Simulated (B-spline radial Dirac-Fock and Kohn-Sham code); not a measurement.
**Lv 7p3/2: cross section and angular parameters**

System: atomic livermorium, configuration 1s2 2s2 2p6 3s2 3p6 3d10 4s2 4p6 4d10 4f14 5s2 5p6 5d10 5f14 6s2 6p6 6d10 7s2 7p4 (predicted ground configuration); threshold 5.92 eV (orbital energy of the model). Method: Dirac-Hartree-Slater photoionisation with a Latter tail; cross sections with all multipoles, angular parameters from the dipole term and its interference with E2. Computed with a radial atomic solver.

Input file task.json (cfg lists n, l and occupation; rrms is the nuclear radius in fm):

```json
{"items": [{
  "Z": 116,
  "q": 0,
  "cfg": [[1, 0, 2], [2, 0, 2], [2, 1, 6], [3, 0, 2], [3, 1, 6], [3, 2, 10], [4, 0, 2], [4, 1, 6], [4, 2, 10], [4, 3, 14], [5, 0, 2], [5, 1, 6], [5, 2, 10], [5, 3, 14], [6, 0, 2], [6, 1, 6], [6, 2, 10], [7, 0, 2], [7, 1, 4]],
  "A": 293,
  "rrms": 6.1226,
  "do": "xps",
  "hv": [56.8, 66.1, 75.2, 80, 81.1, 82.8, 92.8, 100, 119.0, 150, 215.0, 257.0, 316.0, 440.0, 503.0, 532.0, 800, 1650.0, 1780.0, 1910.0, 2220.0, 2260.0, 2400.0, 4000, 5390.0, 5414.7, 8140.0, 8250.0, 9251.7, 15000]
}]}
```

Launch: `python xray2_run.py task.json out`

For linearly polarised light dσ/dΩ = σ/(4π) [1 + β P₂(cos θ) + (δ + γ cos²θ) sin θ cos φ], with θ from the polarisation vector and φ the angle between the beam and the projection of the electron momentum on the plane normal to the polarisation.

```
hν (eV)  σ (kb)       β       γ       δ
   56.8     167   1.734   0.231  -0.009
   66.1       ?       ?       ?       ?
   75.2    80.6   1.327   0.303  -0.019
     80    69.2   1.211   0.310  -0.020
   81.1    66.9   1.185   0.311  -0.021
   82.8    63.6   1.144   0.313  -0.021
   92.8    48.7   0.908   0.312  -0.023
    100    41.1   0.747   0.303  -0.023
    119    28.6   0.372   0.257  -0.020
    150    18.7  -0.070   0.159  -0.008
    215    10.6  -0.473  -0.004   0.022
    257    8.29  -0.528  -0.057   0.037
    316    6.32  -0.497  -0.082   0.051
    440    4.15  -0.306  -0.041   0.064
    503    3.49  -0.202  -0.001   0.065
    532    3.25  -0.156   0.018   0.065
    800    1.89   0.184   0.184   0.054
   1650   0.674   0.733   0.397   0.012
   1780   0.601   0.783   0.402   0.007
   1910   0.539   0.829   0.403   0.003
   2220   0.425   0.921   0.393  -0.005
   2260   0.413   0.932   0.390  -0.006
   2400   0.375   0.967   0.381  -0.009
   4000   0.159   1.232   0.218  -0.021
   5390  0.0924   1.360   0.093  -0.016
 5414.7  0.0916   1.362   0.091  -0.016
   8140  0.0420   1.510  -0.017   0.004
   8250  0.0409   1.514  -0.018   0.005
 9251.7  0.0326   1.550  -0.018   0.012
  15000  0.0117   1.675   0.210   0.049
```

Question: Give the values at 66.1 eV.

Answer: σ = 112 kb, β = 1.541, γ = 0.276, δ = -0.014.
